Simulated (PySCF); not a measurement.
Isomers of C9H12, one GFN2-xTB conformer each. Single-point energies are computed at PBE0/pcSseg-1 (PySCF, gas phase, no added dispersion term), electronic only.

Task: Rank them by PBE0/pcSseg-1 energy, lowest first (kcal/mol).
A. `[CH2:1]1[CH2:2][CH:3]1[C@:4]12[CH2:5][C@@H:6]3[C@H:7]([CH2:8]1)[C@H:9]23` with C2–C3–C4–C5 -150°
B. `[CH:1]#[C:2][C:3]1([CH:4]=[CH2:5])[CH2:6][CH2:7][CH2:8][CH2:9]1` with C2–C3–C4–C5 -4°, C2–C3–C6–C7 -157°, C3–C6–C7–C8 29°, C6–C7–C8–C9 -8°, C7–C8–C9–C3 -17°
C. `[CH:1]#[C:2][C@@H:3]1[CH2:4][CH2:5][C:6](=[CH2:7])[C@H:8]1[CH3:9]` with C2–C3–C4–C5 -162°, C3–C4–C5–C6 34°, C4–C5–C6–C7 164°, C5–C6–C8–C9 -132°
D. `[CH:1]#[C:2][CH:3]=[C:4]1[CH2:5][CH2:6][CH2:7][CH2:8][CH2:9]1` with C3–C4–C5–C6 123°, C4–C5–C6–C7 55°, C5–C6–C7–C8 -58°, C6–C7–C8–C9 58°
E. `[CH2:1]=[CH:2][C:3]([CH:4]=[CH2:5])([CH:6]=[CH2:7])[CH:8]=[CH2:9]` with C1–C2–C3–C4 25°, C2–C3–C4–C5 -142°, C2–C3–C6–C7 -25°, C2–C3–C8–C9 -97° (tetravinylmethane)
F. `[CH3:1][CH:2]([CH3:3])[c:4]1[cH:5][cH:6][cH:7][cH:8][cH:9]1` with C1–C2–C4–C5 -62°
G. `[CH:1]#[C:2][C@@:3]12[CH2:4][CH2:5][CH2:6][CH2:7][C@@H:8]1[CH2:9]2` with C2–C3–C4–C5 126°, C3–C4–C5–C6 52°, C4–C5–C6–C7 -68°, C5–C6–C7–C8 49°
H. `[CH2:1]=[CH:2]/[CH:3]=[C:4]1/[CH2:5][C@@H:6]([CH3:7])[C:8]1=[CH2:9]` with C1–C2–C3–C4 178°

Result: F (0.0), D (50.9), H (57.9), C (59.8), G (60.6), B (66.4), E (76.7), A (76.9).

As drawn, the lowest has an aromatic ring, which the highest lacks; the highest has a three-membered ring, a four-membered ring and a quaternary carbon, which the lowest lacks. Neighbours under 2.5 kcal/mol apart (C=C/C=C1/C[C@@H](C)C1=C and C#C[C@@H]1CCC(=C)[C@H]1C; C#C[C@@H]1CCC(=C)[C@H]1C and C#C[C@@]12CCCC[C@@H]1C2; C=CC(C=C)(C=C)C=C and C1CC1[C@]12C[C@@H]3[C@H](C1)[C@@H]32) can change places with a better method, another conformer or zero-point energy. GFN2-xTB itself gives, in the same order: 0.0, 39.1, 50.4, 45.1, 40.7, 51.7, 80.6, 47.6. Both levels put the same isomer lowest; measured from each level's own lowest isomer, the values differ by up to 29.3 kcal/mol (C1CC1[C@]12C[C@@H]3[C@H](C1)[C@@H]32: 47.6 against 76.9).

Task: Which frontier levels, dipoles and rotational constants go with these structures?

Result: 
| SMILES | HOMO (eV, PBE0/pcSseg-1) | LUMO (eV) | dipole (D) | A, B, C (MHz) |
| --- | --- | --- | --- | --- |
| CC(C)c1ccccc1 | -7.00 | -0.10 | 0.38 | 3390, 1101, 1010 |
| C#CC=C1CCCCC1 | -6.57 | -0.54 | 1.41 | 3547, 1022, 857.9 |
| C=C/C=C1/C[C@@H](C)C1=C | -6.11 | -1.49 | 0.56 | 3737, 905.1, 766.1 |
| C#C[C@@H]1CCC(=C)[C@H]1C | -7.10 | 0.21 | 0.50 | 2811, 1265, 948.4 |
| C#C[C@@]12CCCC[C@@H]1C2 | -6.97 | 1.27 | 1.13 | 3015, 1329, 1114 |
| C#CC1(C=C)CCCC1 | -7.40 | 0.41 | 0.86 | 2442, 1378, 1149 |
| C=CC(C=C)(C=C)C=C | -7.28 | -0.13 | 0.00 | 1531, 1529, 1387 |
| C1CC1[C@]12C[C@@H]3[C@H](C1)[C@@H]32 | -6.98 | 1.74 | 0.21 | 3598, 1367, 1271 |

Cost: 8 timed runs behind this (PBE0/pcSseg-1 NMR shielding; inputs of 21 atoms) took 37 to 76 s of wall time each (median 49 s), on one thread of Arm Neoverse N1 or Arm Neoverse V1 (where recorded). Some hosts were shared, so the times are rough.
